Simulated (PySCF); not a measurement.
B3LYP-D3(BJ)/def2-SVP geometry optimisation, gas phase with PySCF 2.14 and geomeTRIC: [Mn(NH3)4(CO3)]+, charge 1, multiplicity 3. Start (GFN2-xTB, shaken):

```
21

Mn    0.0544    0.0791   -0.0036
N     0.1525    0.1450    2.1257
H    -0.0120    1.1492    2.3851
H     1.1450   -0.0018    2.3655
H    -0.3824   -0.4420    2.7748
N     0.1989    0.1297   -2.1459
H     1.1461   -0.0513   -2.3803
H     0.0295    1.1128   -2.3853
H    -0.3683   -0.4178   -2.8168
O     1.8742    0.3890    0.0118
C     1.6512    1.6847   -0.0089
O     2.4820    2.5786   -0.0083
O     0.3478    1.8715   -0.0085
N    -2.1316    0.2576   -0.0106
H    -2.6482   -0.0817    0.8290
H    -2.6499   -0.0974   -0.8203
H    -2.2666    1.3006   -0.0166
N     0.2153   -2.1151    0.0138
H    -0.1879   -2.6170    0.7800
H     1.2552   -2.2224    0.0726
H    -0.0488   -2.6085   -0.8427
```

```
step  E − E(start) / kcal mol⁻¹  largest force / Eh bohr⁻¹
   0                       0.00                    0.06372
   1                      -6.46                    0.02568
   2                      -7.28                    0.00369
   3                      -7.35                    0.00157
   4                      -7.38                    0.00177
   5                      -7.39                    0.00087
   6                      -7.39                    0.00021
```

The optimisation met its thresholds. End point:

```
21

Mn    0.0542    0.0632   -0.0045
N     0.1113    0.1353    2.0733
H    -0.0785    1.1117    2.3231
H     1.0935   -0.0291    2.3190
H    -0.4660   -0.4609    2.6714
N     0.1408    0.1270   -2.0815
H     1.1176   -0.0708   -2.3233
H    -0.0137    1.1108   -2.3275
H    -0.4548   -0.4448   -2.6856
O     1.8903    0.3638    0.0106
C     1.7112    1.7139    0.0026
O     2.5554    2.5551    0.0037
O     0.3618    1.8976   -0.0089
N    -2.0632    0.2676   -0.0174
H    -2.5745   -0.0860    0.7963
H    -2.5688   -0.1005   -0.8281
H    -2.2140    1.2830   -0.0265
N     0.2431   -2.0556    0.0035
H    -0.1854   -2.5727    0.7765
H     1.2540   -2.2183    0.0764
H    -0.0579   -2.5477   -0.8425
```

Metal–donor distances, start → end: N2 2.133 → 2.080 Å, N6 2.148 → 2.080 Å, O10 1.846 → 1.861 Å, O13 1.816 → 1.860 Å, N14 2.193 → 2.127 Å, N18 2.200 → 2.127 Å.

No frequencies were computed, so the end point may be a saddle point. 1 SCF steps did not converge.

The job took 13 min on one thread of Arm Neoverse V2 (shared host), with 203 basis functions and a peak of 1.2 GiB, launched as `OMP_NUM_THREADS=1 python lf_run.py task.json out`.
